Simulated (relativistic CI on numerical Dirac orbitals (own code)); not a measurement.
Inner-shell lines of Ts96+

Computed by Dirac-Coulomb-Breit CI, separate exchange-only KLI orbitals for each configuration, QED by a radiative potential, unscaled Slater integrals (own radial code, finite nucleus).

Configuration list (outside the closed core 1s2 2p6 3s2 3p6): 2s2.3d3, 2s.3d3.4p. Levels of other configurations are missing.

The table holds the strongest lines. The upper levels have an inner-shell vacancy. Auger decay, open to those above the ionisation limit, is not computed, and radiative decays to configurations outside the model are missing too. Absolute energies can be off by a few tenths of a per cent, so close lines can change order. LS names give the leading component, which can be well under half, for lower levels too. Brackets number the levels in order of energy.

| E (eV) | Upper | Lower | A (s⁻¹) | gA (s⁻¹) |
| --- | --- | --- | --- | --- |
| 43893.3 | 2s.3d3.4p 2F°_5/2 [20] | 2s2.3d3 2D_3/2 [1] | 1.47e+15 | 8.82e+15 |
| 43904.0 | 2s.3d3.4p 2H°_11/2 [26] | 2s2.3d3 2H_9/2 [4] | 1.47e+15 | 1.76e+16 |
| 43904.1 | 2s.3d3.4p 4G°_9/2 [28] | 2s2.3d3 2G_7/2 [5] | 1.10e+15 | 1.10e+16 |
| 43907.8 | 2s.3d3.4p 6G°_7/2 [24] | 2s2.3d3 4F_5/2 [2] | 1.37e+15 | 1.10e+16 |
| 43910.0 | 2s.3d3.4p 2F°_7/2 [43] | 2s2.3d3 2D_5/2 [7] | 1.46e+15 | 1.17e+16 |
| 43916.7 | 2s.3d3.4p 2G°_9/2 [31] | 2s2.3d3 2H_9/2 [4] | 9.04e+14 | 9.04e+15 |
| 43921.3 | 2s.3d3.4p 2I°_13/2 [51] | 2s2.3d3 2H_11/2 [10] | 1.47e+15 | 2.06e+16 |
| 43922.8 | 2s.3d3.4p 4G°_11/2 [49] | 2s2.3d3 4F_9/2 [9] | 1.41e+15 | 1.69e+16 |
| 43924.8 | 2s.3d3.4p 4G°_9/2 [47] | 2s2.3d3 4F_7/2 [8] | 1.25e+15 | 1.25e+16 |
| 43928.6 | 2s.3d3.4p 2G°_9/2 [64] | 2s2.3d3 2F_7/2 [14] | 1.31e+15 | 1.31e+16 |
| 43929.9 | 2s.3d3.4p 4G°_11/2 [54] | 2s2.3d3 2H_11/2 [10] | 7.81e+14 | 9.37e+15 |
| 43932.6 | 2s.3d3.4p 4F°_5/2 [55] | 2s2.3d3 4P_3/2 [11] | 1.41e+15 | 8.45e+15 |
| 43935.1 | 2s.3d3.4p 2F°_5/2 [78] | 2s2.3d3 2D_3/2 [16] | 1.46e+15 | 8.77e+15 |
| 43944.6 | 2s.3d3.4p 4G°_11/2 [89] | 2s2.3d3 4F_9/2 [17] | 1.47e+15 | 1.77e+16 |
| 43951.5 | 2s.3d3.4p 2F°_7/2 [96] | 2s2.3d3 2D_5/2 [19] | 1.47e+15 | 1.18e+16 |
| 43954.6 | 2s.3d3.4p 2D°_5/2 [93] | 2s2.3d3 2P_3/2 [18] | 1.47e+15 | 8.85e+15 |
| 43954.8 | 2s.3d3.4p 2I°_11/2 [67] | 2s2.3d3 2H_11/2 [10] | 6.97e+14 | 8.37e+15 |
| 43957.7 | 2s.3d3.4p 4D°_7/2 [62] | 2s2.3d3 4F_9/2 [9] | 1.01e+15 | 8.11e+15 |
| 43960.2 | 2s.3d3.4p 2G°_9/2 [71] | 2s2.3d3 2H_11/2 [10] | 1.37e+15 | 1.37e+16 |
| 43977.1 | 2s.3d3.4p 2F°_7/2 [91] | 2s2.3d3 4F_9/2 [17] | 1.48e+15 | 1.18e+16 |

The run behind this needed 0.37 s of wall time on one thread (processor not recorded).
